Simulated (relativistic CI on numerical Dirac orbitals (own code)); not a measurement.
Th7+: q coefficients and field-shift factors

Method of calculation: Dirac-Coulomb-Breit CI, separate exchange-only KLI orbitals for each configuration, derivatives by finite differences, unscaled Slater integrals, QED left out (own radial code, finite nucleus).

Configuration list (outside the closed core [Xe] 4f14 5d10): 6s²6p³, 6s6p⁴, 6s²6p²5f, 6s²6p²6d, 6p⁵, 6s6p³6d, 6s²6p6d², 6s²5f6d², 6s²6d³, 6s6p6d³. Double excitations out of closed p, d and f shells are left out; levels of such configurations are missing from the list, as are those of other unlisted configurations, and high levels can miss mixing partners.

With x = (α/α₀)² − 1 an excitation energy changes as ω = ω₀ + qx; K = 2q/ω₀ is the relative enhancement. Terms are leading LS components, so labels can repeat. The field-shift factor is F = δν/δ⟨r²⟩ for the transition from the lowest level.

Lowest level 6s²6p³ ²P°3/2.

```csv
Level,ω₀ (cm⁻¹),q (cm⁻¹),K,F (GHz/fm²)
6s²6p³ ⁴S°3/2,65606.4,107000,3.26,-47.3
6s²6p³ ²D°5/2,74928.9,106600,2.84,-46.8
6s²6p³ ²P°1/2,90825.9,108200,2.38,-49.3
6s²6p²5f ⁴G°5/2,124728.6,42450,0.681,-7.71
6s²6p²5f ²F°7/2,132862.4,46420,0.699,-5.91
6s²6p³ ²P°3/2,157374.2,215500,2.74,-101
6s²6p²5f ⁴G°7/2,188342.5,146000,1.55,-53.9
6s²6p²5f ⁴G°5/2,189066.5,146600,1.55,-54.3
6s²6p²5f ⁴F°3/2,194426.2,146900,1.51,-54.3
6s²6p²5f ⁴G°9/2,195046.9,150700,1.55,-53.2
6s²6p²5f ⁴D°7/2,195507.9,151100,1.55,-53.8
6s²6p²5f ²G°9/2,199184.1,148400,1.49,-53.1
6s²6p²5f ²D°5/2,199727.0,151500,1.52,-53.3
6s²6p²6d ⁴F3/2,204327.4,10950,0.107,-12
6s²6p²5f ²F°5/2,204758.2,150800,1.47,-55.8
6s²6p²5f ²F°7/2,205948.3,151500,1.47,-53.3
6s²6p²5f ⁴G°11/2,206662.4,153900,1.49,-53
6s6p⁴ ⁴P5/2,206952.3,107800,1.04,-336
6s²6p²5f ⁴D°3/2,210255.9,157100,1.49,-58.5
6s²6p²5f ⁴D°1/2,212220.4,157600,1.49,-59
6s²6p²5f ²G°9/2,214041.5,150200,1.4,-51.8
6s²6p²5f ²F°7/2,214178.4,149300,1.39,-52.9
6s²6p²5f ²F°5/2,219894.7,151200,1.38,-51.6
```

At this charge configurations can still be misplaced by up to about 7 % of their energy. Levels and lines within the n = 5 or 6 shells can be off by up to 10 % or somewhat more, and those that change n by about 2 %, since core polarisation is missing. Levels that differ in their count of f electrons can be misplaced by several ten thousand cm⁻¹, since the correlation energy of f electrons is missing or only estimated; rates across such gaps can be off by orders of magnitude.
